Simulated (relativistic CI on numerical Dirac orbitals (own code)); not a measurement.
## Md3+ (5f12) in a crystal field

Calculated by Dirac-Coulomb-Breit CI, separate exchange-only KLI orbitals for each configuration, model QED, valence Slater integrals scaled by 0.75, one configuration in a parametric crystal field (own radial code).

Field parameters in Wybourne normalisation; cubic f-shell fields have B⁴₄ = √(5/14) B⁴₀ and B⁶₄ = −√(7/2) B⁶₀. The field is a parameter set, without covalency.

S is read from ⟨S²⟩ = S(S + 1).

Powder χT (cm³ K mol⁻¹) by Van Vleck's formula, with temperature-independent terms:

```
                                                                            Field     2 K    5 K   10 K   20 K  50 K  100 K  200 K  300 K
    D3d, B20 = -60, B40 = -50, B43 = 2420, B60 = -400, B63 = 1470, B66 = 610 cm⁻¹   0.239  0.598    1.2   2.35  4.29   5.28   6.08   6.44
D3d, B20 = 4810, B40 = -1660, B43 = 3040, B60 = -730, B63 = 1660, B66 = 1940 cm⁻¹  0.0817  0.204  0.408  0.817  2.03   3.71   5.16    5.7
                        D3h, B20 = 2720, B40 = -1880, B60 = -120, B66 = -680 cm⁻¹   0.244   0.61   1.22   2.42  4.79   5.92    6.5    6.7
            D4h, B20 = -2570, B40 = 3970, B44 = -1720, B60 = -430, B64 = -30 cm⁻¹    4.18   4.27    4.4   4.68  5.29   5.78   6.24   6.48
                                                 Oh, B40 = -2570, B60 = 2190 cm⁻¹  0.0434  0.109  0.217  0.434  1.09   2.16   3.93   4.95
                                                 Oh, B40 = -3100, B60 = -850 cm⁻¹   0.434   1.09   2.16   3.85  5.41   5.83   6.17   6.42
```

Task: For D3d, B20 = -60, B40 = -50, B43 = 2420, B60 = -400, B63 = 1470, B66 = 610 cm⁻¹: what effective moment follows at 300 K?

Result: μ_eff = √(8χT) = 7.17 μB. The LS value g√(J(J + 1)) of the free ion's 3H_6 level is 7.56 μB.
